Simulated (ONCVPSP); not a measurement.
Pseudopotentials across the periodic table

Generated with ld1.x 7.5 (TM, RRKJ, ultrasoft, PAW), atompaw 4.2 or ONCVPSP 4.0.1. The cutoff is in Ry: for ld1.x and atompaw files where the sum of valence levels is converged to 10 mRy in a Bessel basis, for ONCV files where the hardest occupied wave has 1 mHa per electron of residual kinetic energy. The error is the largest all-electron minus pseudo excitation energy over each file’s own four to seven test configurations (ionisations up to +4, promotions, holes and added fractions of an electron), all of which were solved. The labels leave out finer settings (local radius, basis sizes, second energies), which also bear on the numbers. Spin-polarised tests are not counted. The rows are a selection from randomly drawn settings: files with unsolved tests, undetermined cutoffs or missed reference levels are left out.

A true bound ghost makes a file unfit for plane-wave use even where its test errors are small: the radial tests pick states by their node count and pass the ghost by.

| element | potential | cutoff (Ry) | largest error (meV) | bound ghosts |
| --- | --- | --- | --- | --- |
| O | ONCV, LDA (Perdew-Wang 92), non-relativistic, rc 0.85/1.85 (sp), local smoothed, core correction yes, reference 2s2 2p4, qcut 6.8/6.1, projectors 1/1 | 198 | +7129 | none |
| Cu | ONCV, PBE, scalar-relativistic, rc 2.35/2.30/1.60/2.10 (spdf), local smoothed, core correction yes, reference 3d10 4p1, qcut 3.3/3.4/10.7/5.1, projectors 3/3/1/2 | 84 | -60 | none |
| As | ONCV, PBE, scalar-relativistic, rc 1.25/1.95/0.90/1.90 (spdf), local smoothed, core correction no, reference 3d10 4s1.75 4p3.25, qcut 5.7/4.7/14.8/6.2, projectors 2/3/1/1 | 207 | -3.9 | s, p |
| I | ONCV, PBEsol, fully relativistic, rc 1.35/1.40/1.05/1.15 (spdf), local smoothed, core correction no, reference 4s2 4p6 4d10 5s2 5p5, qcut 11.3/8.5/12.8/8.9, projectors 2/2/2/2 | 115 | +20 | none |
| Ba | ONCV, LDA (Perdew-Wang 92), scalar-relativistic, rc 3.15/2.85/2.85 (spd), local p, core correction no, reference 5s2 5p6 6s2, qcut 3.8/5.2/3.7, projectors 2/0/1 | 9 | -228 | none |
| Fr | ONCV, PBE, scalar-relativistic, rc 3.10/3.90/3.10 (spd), local d, core correction yes, reference 6s2 6p6 7s0.75 7p0.25, qcut 3.8/4/3.5, projectors 3/3/0 | 8 | -223 | none |
| Ra | ONCV, PBE, scalar-relativistic, rc 2.60/3.20/3.25 (spd), local smoothed, core correction no, reference 6s2 6p6 7s2, qcut 3.7/3.8/3.1, projectors 2/2/3 | 10 | +1.5 | none |

(1) Fill in the row for Ac: ONCV, LDA (Perdew-Wang 92), fully relativistic, rc 2.30/3.05/3.65/3.80 (spdf), local smoothed, core correction yes, reference 6s2 6p6 6d1 7s1.5, qcut 4.4/5.4/3.8/3.1, projectors 2/2/2/1.

(2) Fill in the row for Se: ONCV, PBEsol, scalar-relativistic, rc 1.40/1.80/1.35 (spd), local smoothed, core correction yes, reference 4s2 4p3, qcut 4/4.1/7.7, projectors 1/2/2.

## Answers

(1) cutoff 21 Ry, largest error -4.4 meV, bound ghosts: none.

(2) cutoff 62 Ry, largest error +20 meV, bound ghosts: d, s.

Timing: 9 timed runs behind this took 1.1 to 12 s of wall time each (median 5.6 s), on one thread (processor not recorded).
